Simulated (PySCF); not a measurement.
Predicted microwave data (PBE0-D3(BJ)/def2-SVP geometry optimisation, gas phase (PySCF 2.14.0)) for one isomer of C2H8BN:

- Rotational constants: A = 9145, B = 9079, C = 4834 MHz
- Dipole components: |μa| = 0.10 D, |μb| = 2.13 D, |μc| = 0.00 D
- Inertial defect: -6.38 u·Å²
- κ: 0.97

Task: Which candidate fits, each taken in the one conformer that was computed?
A. `[CH3:1][BH:2][NH:3][CH3:4]` with C1–B2–N3–C4 180°
B. `[CH2:1]=[CH:2][BH2-:3][NH3+:4]` with C1–C2–B3–N4 -112°
C. BH2(NMe2) (`[H]B([H])N(C)C`)
D. BMe2(NH2) (`CB(C)N`)
E. `[BH2:1][NH:2][CH2:3][CH3:4]` with B1–N2–C3–C4 118°

Result: C. It is [H]B([H])N(C)C, a near-oblate asymmetric top, point group C2v. The candidates at the same level (rigid rotor, commonest isotopes):

```csv
SMILES,A (MHz),B (MHz),C (MHz),μa (D),μb (D),μc (D),Δ (u·Å²),point group,rotor
CBNC,32991,3602,3385,1.20,1.26,0.00,-6.31,Cs,near-prolate asymmetric top
[H]B([H])N(C)C,9145,9079,4834,0.10,2.13,0.00,-6.38,C2v,near-oblate asymmetric top
CB(C)N,8201,7368,4076,0.01,1.44,0.02,-6.24,near C2v,asymmetric top
C=C[BH2-][NH3+],19057,3847,3725,4.19,3.70,0.07,-22.22,C1,near-prolate asymmetric top
BNCC,22268,4214,4137,1.99,0.15,1.05,-20.44,C1,near-prolate asymmetric top
```

`C=C[BH2-][NH3+]` has A 108 % too high; `CB(C)N` has B 19 % too low; `CBNC` has A 261 % too high; `BNCC` has A 144 % too high. No structure here is proved a minimum.

Cost: 5 timed runs behind this (PBE0-D3(BJ)/def2-SVP geometry optimisation; inputs of 12 atoms) took 16 to 34 s of wall time each (median 22 s), on one thread of various Arm Neoverse processors (where recorded). Some hosts were shared with other jobs.
